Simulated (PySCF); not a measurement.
PySCF job for Zn(SH) (HSZn), SMILES [SH][Zn+], charge +1, CAM-B3LYP/def2-TZVPD. Coordinates come from a B3LYP-D3(BJ)/def2-TZVP optimisation. The spin state was assumed, not searched. The isomer is the one that the SMILES or the coordinates give; other isomers of the formula were not compared.

```python
import numpy as np
from pyscf import gto, scf, dft, lo
from pyscf.data import radii
from pyscf.prop.polarizability import rks as pol

mol = gto.M(
    atom='''
    Zn    0.00184358    0.78732106    0.00000000
    S    -0.08265873   -1.38381613    0.00000000
    H     1.26723224   -1.47857376    0.00000000
    ''',
    basis='def2-TZVPD',
    charge=1,
    spin=0,
    symmetry=True,
    max_memory=1600,
    verbose=4,
)
mf = dft.RKS(mol, xc='cam-b3lyp').density_fit(auxbasis='def2-universal-jkfit')
mf.grids.level = 3
mf.conv_tol = 1e-10
mf.max_cycle = 100
mf.kernel()
mf.analyze()

# [left out here: the lines that compute and print the populations, bond orders and multipoles]
```

Program output:

```
PySCF version 2.14.0

[INPUT] verbose = 4
[INPUT] num. atoms = 3
[INPUT] num. electrons = 46
[INPUT] charge = 1
[INPUT] spin (= nelec alpha-beta = 2S) = 0
[INPUT] symmetry True subgroup None
[INPUT] Mole.unit = angstrom
[INPUT] Symbol           X                Y                Z      unit          X                Y                Z       unit  Magmom
[INPUT]  1 Zn     0.001843580000   0.787321060000   0.000000000000 AA    0.003483861289   1.487821175502   0.000000000000 Bohr   0.0
[INPUT]  2 S     -0.082658730000  -1.383816130000   0.000000000000 AA   -0.156202361504  -2.615033492456   0.000000000000 Bohr   0.0
[INPUT]  3 H      1.267232240000  -1.478573760000   0.000000000000 AA    2.394721869819  -2.794099461368   0.000000000000 Bohr   0.0

nuclear repulsion = 129.277034794204
point group symmetry = Cs
symmetry origin: [-1.60827756e-09 -1.60827754e-09  0.00000000e+00]
symmetry axis x: [ 1.00000000e+00 -1.70306207e-09  0.00000000e+00]
symmetry axis y: [1.70306207e-09 1.00000000e+00 0.00000000e+00]
symmetry axis z: [0. 0. 1.]
num. orbitals of irrep A' = 72
num. orbitals of irrep A" = 34
number of shells = 38
number of NR pGTOs = 181
number of NR cGTOs = 106
basis = def2-TZVPD
ecp = {}


[settings echo left out]
init E= -2177.99076641573
HOMO (A") = -0.315657202454382  LUMO (A') = -0.165888784748248  gap/eV = 4.07541
cycle= 1 E= -2177.91801277165  delta_E= 0.0728  |g|= 0.897  |ddm|= 1.63
HOMO (A") = -0.50905568199193  LUMO (A') = -0.396135473835006  gap/eV = 3.07272
cycle= 2 E= -2177.80605858566  delta_E= 0.112  |g|= 1.63  |ddm|= 1.33
HOMO (A") = -0.54352162881154  LUMO (A') = -0.36444125567348  gap/eV = 4.87303
cycle= 3 E= -2178.01332859521  delta_E= -0.207  |g|= 0.0978  |ddm|= 0.629
HOMO (A") = -0.538407276671228  LUMO (A') = -0.34600793374198  gap/eV = 5.23545
cycle= 4 E= -2178.01484066383  delta_E= -0.00151  |g|= 0.0168  |ddm|= 0.093
HOMO (A") = -0.537424334055503  LUMO (A') = -0.345178571954342  gap/eV = 5.23127
cycle= 5 E= -2178.01492723128  delta_E= -8.66e-05  |g|= 0.00617  |ddm|= 0.0165
HOMO (A") = -0.537813065139396  LUMO (A') = -0.344901224331156  gap/eV = 5.24940
cycle= 6 E= -2178.01493645938  delta_E= -9.23e-06  |g|= 0.00292  |ddm|= 0.00876
HOMO (A") = -0.537103188399071  LUMO (A') = -0.344901914544273  gap/eV = 5.23006
cycle= 7 E= -2178.01493932973  delta_E= -2.87e-06  |g|= 0.000552  |ddm|= 0.00342
HOMO (A") = -0.537204872803786  LUMO (A') = -0.344990413108022  gap/eV = 5.23042
cycle= 8 E= -2178.01493962794  delta_E= -2.98e-07  |g|= 0.000235  |ddm|= 0.0017
HOMO (A") = -0.53715242895073  LUMO (A') = -0.344996949079476  gap/eV = 5.22882
cycle= 9 E= -2178.01493966117  delta_E= -3.32e-08  |g|= 3.66e-05  |ddm|= 0.000508
HOMO (A") = -0.537153199342749  LUMO (A') = -0.345000580344344  gap/eV = 5.22874
cycle= 10 E= -2178.01493966238  delta_E= -1.21e-09  |g|= 1.36e-05  |ddm|= 9.89e-05
HOMO (A") = -0.537153439415242  LUMO (A') = -0.345000132271092  gap/eV = 5.22876
cycle= 11 E= -2178.01493966246  delta_E= -8e-11  |g|= 3.97e-06  |ddm|= 2.56e-05
HOMO (A") = -0.537152711864353  LUMO (A') = -0.345000531828919  gap/eV = 5.22873
Extra cycle  E= -2178.01493966246  delta_E= -5.46e-12  |g|= 3.38e-06  |ddm|= 6.88e-06
converged SCF energy = -2178.01493966246
**** SCF Summaries ****
Total Energy =                       -2178.014939662460620
Nuclear Repulsion Energy =             129.277034794203814
One-electron Energy =                -3278.064103987301678
Two-electron Energy =                  970.772129530637130
Two-electron Coulomb Energy =         1067.835159228814518
DFT Exchange-Correlation Energy =      -97.063029698177431
HOMO-LUMO gap [eV] =                     5.228727145528725
Wave-function symmetry = A'
occupancy for each irrep:     A'   A"
                              17    6
**** MO energy ****
MO #1 (A' #1), energy= -347.649101590615 occ= 2
MO #2 (A' #2), energy= -89.1628122883301 occ= 2
MO #3 (A' #3), energy= -42.5894112127848 occ= 2
MO #4 (A' #4), energy= -37.5709946234731 occ= 2
MO #5 (A" #1), energy= -37.570414815944 occ= 2
MO #6 (A' #5), energy= -37.569696595651 occ= 2
MO #7 (A' #6), energy= -8.23886173872131 occ= 2
MO #8 (A' #7), energy= -6.20326852202583 occ= 2
MO #9 (A' #8), energy= -6.19989540251315 occ= 2
MO #10 (A" #2), energy= -6.19336012544593 occ= 2
MO #11 (A' #9), energy= -5.21416351171128 occ= 2
MO #12 (A' #10), energy= -3.60664890772619 occ= 2
MO #13 (A' #11), energy= -3.60622825651477 occ= 2
MO #14 (A" #3), energy= -3.60510904836923 occ= 2
MO #15 (A' #12), energy= -1.02186564736783 occ= 2
MO #16 (A' #13), energy= -0.885298754276876 occ= 2
MO #17 (A" #4), energy= -0.883101685663021 occ= 2
MO #18 (A' #14), energy= -0.881435431580511 occ= 2
MO #19 (A" #5), energy= -0.881007625684887 occ= 2
MO #20 (A' #15), energy= -0.879674503051711 occ= 2
MO #21 (A' #16), energy= -0.679167196828068 occ= 2
MO #22 (A' #17), energy= -0.609898122691195 occ= 2
MO #23 (A" #6), energy= -0.537152711864353 occ= 2
MO #24 (A' #18), energy= -0.345000531828919 occ= 0
MO #25 (A' #19), energy= -0.209043555877216 occ= 0
MO #26 (A" #7), energy= -0.195368844796153 occ= 0
MO #27 (A' #20), energy= -0.13462779346635 occ= 0
MO #28 (A' #21), energy= -0.110443360397944 occ= 0
MO #29 (A' #22), energy= -0.0732012699098434 occ= 0
MO #30 (A" #8), energy= -0.0693300902705705 occ= 0
MO #31 (A' #23), energy= -0.0614157057646655 occ= 0
MO #32 (A' #24), energy= -0.0538288495319232 occ= 0
MO #33 (A' #25), energy= -0.0444436789414418 occ= 0
MO #34 (A" #9), energy= -0.0380245131937791 occ= 0
MO #35 (A' #26), energy= -0.0345312666882759 occ= 0
MO #36 (A" #10), energy= -0.0209365272438973 occ= 0
MO #37 (A' #27), energy= 0.0157468437080546 occ= 0
MO #38 (A" #11), energy= 0.0355246049852607 occ= 0
MO #39 (A' #28), energy= 0.0386193062696449 occ= 0
MO #40 (A' #29), energy= 0.0688328994589467 occ= 0
MO #41 (A' #30), energy= 0.0856326978852713 occ= 0
MO #42 (A' #31), energy= 0.0934247893410634 occ= 0
MO #43 (A" #12), energy= 0.104893268084195 occ= 0
MO #44 (A" #13), energy= 0.110606518729866 occ= 0
MO #45 (A' #32), energy= 0.122498101444255 occ= 0
MO #46 (A' #33), energy= 0.137059943380864 occ= 0
MO #47 (A" #14), energy= 0.157380216497158 occ= 0
MO #48 (A' #34), energy= 0.180460943862361 occ= 0
MO #49 (A' #35), energy= 0.207433645200125 occ= 0
MO #50 (A' #36), energy= 0.212149548103884 occ= 0
MO #51 (A" #15), energy= 0.221194401788567 occ= 0
MO #52 (A' #37), energy= 0.282690206345702 occ= 0
MO #53 (A' #38), energy= 0.309541588710925 occ= 0
MO #54 (A" #16), energy= 0.336358641511941 occ= 0
MO #55 (A" #17), energy= 0.339708825628667 occ= 0
MO #56 (A' #39), energy= 0.342826598953593 occ= 0
MO #57 (A' #40), energy= 0.376416539417882 occ= 0
MO #58 (A" #18), energy= 0.380726250728271 occ= 0
MO #59 (A' #41), energy= 0.410793924766335 occ= 0
MO #60 (A' #42), energy= 0.532369999412836 occ= 0
MO #61 (A' #43), energy= 0.601302625448273 occ= 0
MO #62 (A' #44), energy= 0.855017625260981 occ= 0
MO #63 (A" #19), energy= 0.985423506175346 occ= 0
MO #64 (A' #45), energy= 0.997441084825481 occ= 0
MO #65 (A' #46), energy= 1.00906952034936 occ= 0
MO #66 (A" #20), energy= 1.01789827443882 occ= 0
MO #67 (A' #47), energy= 1.13191234935627 occ= 0
MO #68 (A" #21), energy= 1.30039697028209 occ= 0
MO #69 (A' #48), energy= 1.32876599467885 occ= 0
MO #70 (A' #49), energy= 1.41730678536174 occ= 0
MO #71 (A" #22), energy= 1.44450891617397 occ= 0
MO #72 (A' #50), energy= 1.47374842600637 occ= 0
MO #73 (A" #23), energy= 1.47442181074686 occ= 0
MO #74 (A' #51), energy= 1.51042617599751 occ= 0
MO #75 (A" #24), energy= 1.51289165105067 occ= 0
MO #76 (A' #52), energy= 1.62067101032179 occ= 0
MO #77 (A' #53), energy= 1.66226187160339 occ= 0
MO #78 (A" #25), energy= 1.66331754346617 occ= 0
MO #79 (A' #54), energy= 1.76887882762968 occ= 0
MO #80 (A" #26), energy= 1.78261990535009 occ= 0
MO #81 (A' #55), energy= 1.85731962473247 occ= 0
MO #82 (A' #56), energy= 1.9219655545543 occ= 0
MO #83 (A" #27), energy= 2.05315736780591 occ= 0
MO #84 (A' #57), energy= 2.08052389259477 occ= 0
MO #85 (A" #28), energy= 2.15236344690196 occ= 0
MO #86 (A' #58), energy= 2.16255972492463 occ= 0
MO #87 (A' #59), energy= 2.44955065974425 occ= 0
MO #88 (A' #60), energy= 2.57237552809188 occ= 0
MO #89 (A' #61), energy= 2.84409840352716 occ= 0
MO #90 (A' #62), energy= 3.64243513341534 occ= 0
MO #91 (A" #29), energy= 4.55044129680918 occ= 0
MO #92 (A' #63), energy= 4.56118048860941 occ= 0
MO #93 (A" #30), energy= 4.63648499090169 occ= 0
MO #94 (A' #64), energy= 4.64474840685497 occ= 0
MO #95 (A' #65), energy= 4.76424306286573 occ= 0
MO #96 (A" #31), energy= 6.27394616042899 occ= 0
MO #97 (A' #66), energy= 6.27414622613493 occ= 0
MO #98 (A" #32), energy= 6.27418318155467 occ= 0
MO #99 (A' #67), energy= 6.27457475742295 occ= 0
MO #100 (A" #33), energy= 6.28109212870121 occ= 0
MO #101 (A' #68), energy= 6.28120194409363 occ= 0
MO #102 (A' #69), energy= 6.33093095451629 occ= 0
MO #103 (A" #34), energy= 8.74064751452031 occ= 0
MO #104 (A' #70), energy= 8.8234582306535 occ= 0
MO #105 (A' #71), energy= 8.90128967145898 occ= 0
MO #106 (A' #72), energy= 18.9159350554753 occ= 0
 ** Mulliken pop on meta-lowdin orthogonal AOs  **
 ** Mulliken pop  **
pop of  0 Zn 1s           1.99998
pop of  0 Zn 2s           1.99974
pop of  0 Zn 3s           1.99923
pop of  0 Zn 4s           0.78040
pop of  0 Zn 5s           0.01958
pop of  0 Zn 6s           0.00147
pop of  0 Zn 2px          1.99997
pop of  0 Zn 2py          1.99997
pop of  0 Zn 2pz          1.99997
pop of  0 Zn 3px          1.99991
pop of  0 Zn 3py          1.99988
pop of  0 Zn 3pz          1.99992
pop of  0 Zn 4px          0.00234
pop of  0 Zn 4py          0.00910
pop of  0 Zn 4pz          0.02460
pop of  0 Zn 5px          0.00252
pop of  0 Zn 5py          0.00307
pop of  0 Zn 5pz          0.00510
pop of  0 Zn 6px          0.00058
pop of  0 Zn 6py          0.00006
pop of  0 Zn 6pz          0.00108
pop of  0 Zn 7px          0.00015
pop of  0 Zn 7py          0.00018
pop of  0 Zn 7pz          0.00032
pop of  0 Zn 3dxy         1.99779
pop of  0 Zn 3dyz         1.99826
pop of  0 Zn 3dz^2        1.99543
pop of  0 Zn 3dxz         1.99922
pop of  0 Zn 3dx2-y2      1.98685
pop of  0 Zn 4dxy         0.00043
pop of  0 Zn 4dyz         0.00103
pop of  0 Zn 4dz^2        0.00022
pop of  0 Zn 4dxz         0.00009
pop of  0 Zn 4dx2-y2      0.00038
pop of  0 Zn 5dxy         0.00081
pop of  0 Zn 5dyz         0.00096
pop of  0 Zn 5dz^2        0.00066
pop of  0 Zn 5dxz         0.00059
pop of  0 Zn 5dx2-y2      0.00070
pop of  0 Zn 6dxy         0.00049
pop of  0 Zn 6dyz         0.00013
pop of  0 Zn 6dz^2        0.00021
pop of  0 Zn 6dxz         0.00009
pop of  0 Zn 6dx2-y2      0.00025
pop of  0 Zn 4f-3         0.00001
pop of  0 Zn 4f-2         0.00001
pop of  0 Zn 4f-1         0.00001
pop of  0 Zn 4f+0         0.00001
pop of  0 Zn 4f+1         0.00000
pop of  0 Zn 4f+2         0.00001
pop of  0 Zn 4f+3         0.00001
pop of  1 S 1s            1.99999
pop of  1 S 2s            1.99968
pop of  1 S 3s            1.81593
pop of  1 S 4s            0.00227
pop of  1 S 5s            0.00079
pop of  1 S 6s            0.00059
pop of  1 S 2px           1.99986
pop of  1 S 2py           1.99981
pop of  1 S 2pz           1.99992
pop of  1 S 3px           1.26701
pop of  1 S 3py           1.20481
pop of  1 S 3pz           1.94868
pop of  1 S 4px           0.00764
pop of  1 S 4py           0.00304
pop of  1 S 4pz           0.00076
pop of  1 S 5px           0.00020
pop of  1 S 5py           0.00178
pop of  1 S 5pz           0.00004
pop of  1 S 6px           0.00007
pop of  1 S 6py           0.00106
pop of  1 S 6pz           0.00034
pop of  1 S 7px           0.00004
pop of  1 S 7py           0.00016
pop of  1 S 7pz           0.00001
pop of  1 S 3dxy          0.00377
pop of  1 S 3dyz          0.00870
pop of  1 S 3dz^2         0.00836
pop of  1 S 3dxz          0.00200
pop of  1 S 3dx2-y2       0.02161
pop of  1 S 4dxy          0.00139
pop of  1 S 4dyz          0.00399
pop of  1 S 4dz^2         0.00062
pop of  1 S 4dxz          0.00019
pop of  1 S 4dx2-y2       0.00084
pop of  1 S 5dxy          0.00025
pop of  1 S 5dyz          0.00140
pop of  1 S 5dz^2         0.00015
pop of  1 S 5dxz          0.00001
pop of  1 S 5dx2-y2       0.00014
pop of  1 S 4f-3          0.00042
pop of  1 S 4f-2          0.00001
pop of  1 S 4f-1          0.00066
pop of  1 S 4f+0          0.00079
pop of  1 S 4f+1          0.00054
pop of  1 S 4f+2          0.00009
pop of  1 S 4f+3          0.00017
pop of  2 H 1s            0.83667
pop of  2 H 2s            0.00902
pop of  2 H 3s            0.00152
pop of  2 H 2px           0.00387
pop of  2 H 2py           0.00123
pop of  2 H 2pz           0.00159
pop of  2 H 3px           0.00104
pop of  2 H 3py           0.00062
pop of  2 H 3pz           0.00011
 [note: PySCF takes these on meta-Lowdin orbitals]
 ** Mulliken atomic charges  **
charge of    0Zn =      1.16625
charge of    1S =     -0.31058
charge of    2H =      0.14433

WARN: System has nonzero charge 1; the dipole moment is origin-dependent.
Location of origin: [0. 0. 0.]

Dipole moment(X, Y, Z, Debye):  0.82494,  3.64316,  0.00000
Mulliken charges [0.7323 0.0221 0.2456] spin [0. 0. 0.]
lowdin charges [ 0.8876  0.3275 -0.2151] spin [0. 0. 0.]
meta_lowdin charges [ 1.1662 -0.3106  0.1443] spin [0. 0. 0.]
IAO charges [ 1.2305 -0.3708  0.1403] spin [0. 0. 0.]
bond order Zn1-S2: Mayer 1.333, Wiberg (Lowdin) 1.650
bond order Zn1-H3: Mayer 0.023, Wiberg (Lowdin) 0.221
bond order S2-H3: Mayer 0.912, Wiberg (Lowdin) 1.493
dipole / D [0.8249 3.6432 0.    ] traceless quadrupole (Buckingham) / D A [[-1.7982 -2.4741  0.    ]
 [-2.4741  9.5866  0.    ]
 [ 0.      0.     -7.7884]]
ESP charges [ 1.0312 -0.1781  0.1468]
Isotropic polarizability 40.8076018071
Polarizability anisotropy 29.1078432599
```

The calculation finished and met its thresholds.
